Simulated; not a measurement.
Reactions of `COC(N)O`.

Gas-phase electronic energies from the program, PBE0-D4/def2-TZVP geometries. CCSD(T)/CBS is the MP2 limit (def2-TZVPP, def2-QZVPP) plus CCSD(T) − MP2 in def2-TZVPP, frozen cores. This one scheme is used for every species, atoms too. DFT in def2-TZVPP. No spin–orbit coupling; open shells (•) take unrestricted orbitals. Spin–orbit coupling would lower the free atoms: a little for C, O. Each species was taken in one conformer, which may not be the lowest.

```
                                         reaction  CCSD(T)/CBS(def2) (kcal/mol)
         `COC(N)O` → `[CH2]` (triplet) + `NC(O)O`                          92.8
                    `COC(N)O` + H₂ → `COCN` + H₂O                         -13.3
`COC(N)O` + `CN[SiH2]O` → `CN[SiH2]OC` + `NC(O)O`                           1.9
                    `COC(N)O` + H₂ → `COCO` + NH₃                         -12.2
                `COC(N)O` + NH₃ → `COC(N)N` + H₂O                             ?
   `COC(N)O` + `[SiH3]S` → `NC(O)S[SiH3]` + CH₃OH                             ?
                              `COC(N)O` → `NCOCO`                           7.8
              `COC(N)O` + `BS` → `BSC(O)OC` + NH₃                           1.6
              `COC(N)O` → 2 C• + 7 H• + N• + 2 O•                             ?
               `COC(N)O` + NH₃ → `NC(N)O` + CH₃OH                           5.1
```

Task: Fill in the missing values. (An estimate is asked.)

Result: Computed: `COC(N)O` + NH₃ → `COC(N)N` + H₂O: +0.3 kcal/mol; `COC(N)O` + `[SiH3]S` → `NC(O)S[SiH3]` + CH₃OH: +4.2 kcal/mol; `COC(N)O` → 2 C• + 7 H• + N• + 2 O•: +1082.5 kcal/mol.

Largest T1 diagnostic: 0.015, for `BS`.

Wall-clock times of runs on species here (2 to 14 atoms): PBE0-D4/def2-TZVPP single point (18 runs), 0.05 to 4 s each on 2 to 4 threads, plus one NVIDIA H100 GPU for 2 of the runs; PBE0-D4/def2-TZVP vibrational analysis (10 runs), 0.15 s to 2.4 min each on 2 threads. They ran on various AMD EPYC, Arm Neoverse and Intel Xeon processors (where recorded). Some hosts and some GPUs were shared, and the program was a development build.
